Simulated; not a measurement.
All-electron atom: the lawrencium ion Lr+ in [Hg] 5f14 6p4 7s2 6f2 (not the ground configuration). Calculated with a radial shooting solver on a logarithmic mesh with Libxc functionals: scalar-relativistic Kohn-Sham, LDA (Slater exchange, Perdew-Wang correlation), spin-polarised, spherical densities, finite nucleus; open shells are filled with parallel spins first (spin-orbit coupling, left out, can overturn this in heavy ions); Fermi nuclear charge, rms radius 5.95 fm (estimated from 0.836 A^(1/3) + 0.57 fm). Some entries of the table are withheld. Estimate them.

orbital  occ.  eigenvalue (eV)  <1/r> (bohr^-1)
1s up       1        -153664.3            152.9
1s down     1        -153664.2            152.9
2s up       1        -30089.14            36.12
2s down     1        -30089.07            36.12
2p up       3        -23851.19            27.98
2p down     3        -23851.09            27.98
3s up       1        -7878.938            13.13
3s down     1        -7878.872            13.13
3p up       3        -6190.091            10.89
3p down     3        -6190.021            10.89
3d up       5        -4973.187            9.951
3d down     5        -4973.119            9.951
4s up       1        -2151.112            5.760
4s down     1        -2151.011            5.760
4p up       3        -1602.173            4.886
4p down     3        -1602.065            4.886
4d up       5        -1138.695            4.400
4d down     5        -1138.582            4.400
4f up       7        -678.7205            4.059
4f down     7        -678.6125            4.059
5s up       1        -523.2483            2.690
5s down     1        -523.0457            2.690
5p up       3        -344.8927            2.263
5p down     3        -344.6798            2.263
5d up       5        -183.7245            1.904
5d down     5        -183.4122            1.906
6s up       1         -96.4520            1.149
6s down     1         -95.2233            1.153
6p up       3         -54.0667           0.8944
6p down     1         -52.6329           0.8944
5f up       7         -37.3351            1.367
5f down     7         -36.5959            1.375
7s up       1         -19.9493              (1)
6d up       0         -19.6606           0.6023
7s down     1         -19.1852              (2)
6d down     0         -18.5088           0.5945
7p up       0         -11.5858           0.3477
7p down     0         -10.8297           0.3495
6f up       2          -3.3965           0.2113
6f down     0          -2.7175           0.1995
7f up       0          -1.3223           0.1116
7f down     0          -1.1499           0.1016

Answer. 
(1) 7s up <1/r> (bohr^-1): 0.4647
(2) 7s down <1/r> (bohr^-1): 0.4625

Time and hardware: the run behind this needed 0.38 s of wall time on one thread (processor not recorded).
